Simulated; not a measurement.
Calculated with an electronic-structure code (gas phase, PBE0-D4/def2-TZVP geometries, no zero-point term in ΔE). CBS: MP2 limit from def2 TZ/QZ plus the TZ coupled-cluster correction, frozen cores. This one scheme is used for every species. Functionals use def2-TZVPP. B3LYP here is the variant with VWN-RPA as its local correlation; programs differ in this. HSE06 is defined as in plane-wave codes. Open shells (•) are unrestricted, without spin–orbit coupling. For Mg outer-core shells are correlated without core-valence functions, which leaves a few kJ/mol of doubt a bond. Each species was taken in one conformer, which may not be the lowest.

`C[O][Mg][SH]` → `C[O][Mg]`• + `[SH]`•  (homolysis of the Mg–S bond)

```tsv
level	ΔE (kJ/mol)	difference from CCSD(T)/CBS
LDA (SPW92)	386.6	16.3
PBE-D4	346.6	-23.7
revPBE-D4	332.2	-38.1
r2SCAN-D4	344.6	-25.7
B3LYP-D4	338.3	-32.0
HSE06-D4	344.9	-25.4
ωB97X-V	358.7	-11.6
ωB97M-V	366.5	-3.8
revPBE	331.6	-38.7
BLYP	331.5	-38.8
HSE06	343.9	-26.4
BHLYP	332.6	-37.7
HF/def2-SVP	249.4	-120.9
HF/def2-TZVPP	246.7	-123.6
SCS-MP2/def2-TZVPP	348.7	-21.6
CCSD/CBS(def2)	363.0	-7.3
CCSD(T)/CBS	370.3	0
```

Largest T1 diagnostic among the species: 0.012.

From r2SCAN to r2SCAN0 (25 % exact exchange), in def2-TZVPP and without D4, ΔE moves by −3.5 kJ/mol: exact exchange takes away binding that semilocal exchange gives to molecules. In def2-TZVPP, CCSD(T) changes the Hartree–Fock value by +98.0 kJ/mol (the triples alone add +7.3 kJ/mol) and MP2 changes it by +107.1 kJ/mol; breaking electron pairs costs correlation energy, which Hartree–Fock lacks.

CCSD(T)/CBS has its own doubt, a few kJ/mol and more with outer-core shells, so smaller differences from it don't rank the levels.

Wall times of runs on species here (2 to 8 atoms): revPBE-D4/def2-TZVPP single point (3 runs), 1 to 1.5 s each; PBE0-D4/def2-TZVPP single point (3 runs), 1 to 1.9 s each; r2SCAN-D4/def2-TZVPP single point (3 runs), 1.9 to 3.1 s each; wB97X-V/def2-TZVPP single point (3 runs), 1.3 to 5.5 s each; wB97M-V/def2-TZVPP single point (3 runs), 2.2 to 7 s each; PBE0-D4/def2-TZVP vibrational analysis (3 runs), 3.9 to 52 s each. They ran on 2 threads of AMD EPYC 7R13 (where recorded). Some hosts were shared, and the program was a development build.
